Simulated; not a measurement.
trans-Ni(CN)2(AsMe3)2 (C8H18As2N2Ni), relaxed as a singlet with RKS PBE-D4/def2-SVP, starting from the GFN2-xTB geometry. Force threshold 0.03 eV/Å.

The restricted singlet is unstable towards broken spin symmetry in Hartree–Fock (as tested in another run); at PBE-D4/def2-SVP this wasn't settled.

Start:

Cartesian coordinates in Å:
```
Ni 0.004 0.001 0.007
C 1.166 -0.635 -1.252
N 1.902 -1.005 -2.060
As -0.948 -2.046 0.295
C -1.018 -2.703 2.129
C -2.830 -2.139 -0.200
C -0.237 -3.606 -0.635
H -1.520 -3.673 2.159
H -1.562 -1.988 2.747
H -0.008 -2.810 2.528
H -3.393 -1.410 0.384
H -2.950 -1.905 -1.259
H -3.218 -3.142 -0.008
H -0.269 -3.437 -1.712
H 0.804 -3.761 -0.350
H -0.820 -4.496 -0.386
C -1.173 0.636 1.254
N -1.936 1.004 2.036
As 0.960 2.044 -0.281
C 0.883 2.748 -2.097
C 0.335 3.581 0.746
C 2.877 2.118 0.062
H 1.391 3.714 -2.143
H -0.156 2.874 -2.406
H 1.367 2.044 -2.775
H -0.725 3.746 0.551
H 0.454 3.384 1.812
H 0.901 4.476 0.475
H 3.082 1.848 1.100
H 3.386 1.408 -0.591
H 3.251 3.127 -0.127
```

```tsv
step	energy (eV)	largest force component (eV/Å)	SCF passes
1	-174230.1849	3.437	24
2	-174230.3980	0.193	22
3	-174230.4064	0.261	24
4	-174230.4089	0.071	25
5	-174230.4090	0.013	16
```

Force components are those of the run's own axes.

End:

```
atom   x (Å)   y (Å)   z (Å)
 Ni1   0.006  -0.001   0.010
  C2   1.193  -0.629  -1.253
  N3   1.959  -0.996  -2.075
 As4  -0.943  -2.036   0.292
  C5  -0.987  -2.642   2.148
  C6  -2.830  -2.066  -0.207
  C7  -0.181  -3.551  -0.674
  H8  -1.536  -3.600   2.229
  H9  -1.486  -1.853   2.741
 H10   0.050  -2.772   2.513
 H11  -3.342  -1.280   0.381
 H12  -2.926  -1.836  -1.285
 H13  -3.271  -3.059   0.006
 H14  -0.184  -3.316  -1.755
 H15   0.872  -3.675  -0.359
 H16  -0.757  -4.475  -0.471
 C17  -1.193   0.630   1.259
 N18  -1.983   1.000   2.057
As19   0.953   2.034  -0.278
 C20   0.852   2.683  -2.117
 C21   0.276   3.526   0.782
 C22   2.875   2.049   0.069
 H23   1.395   3.643  -2.218
 H24  -0.210   2.821  -2.396
 H25   1.303   1.909  -2.767
 H26  -0.805   3.641   0.577
 H27   0.391   3.276   1.854
 H28   0.821   4.459   0.539
 H29   3.055   1.794   1.131
 H30   3.333   1.275  -0.575
 H31   3.300   3.046  -0.156
```

By distances, no bond broke or formed. The bond that changes most is C17–N18, from 1.15 to 1.18 Å (atoms count from 1).

No frequencies were taken in this run, so the end may be a saddle point.

Run time 44 s (4 threads of Arm Neoverse V1 on a shared host), peak host memory 0.88 GiB.
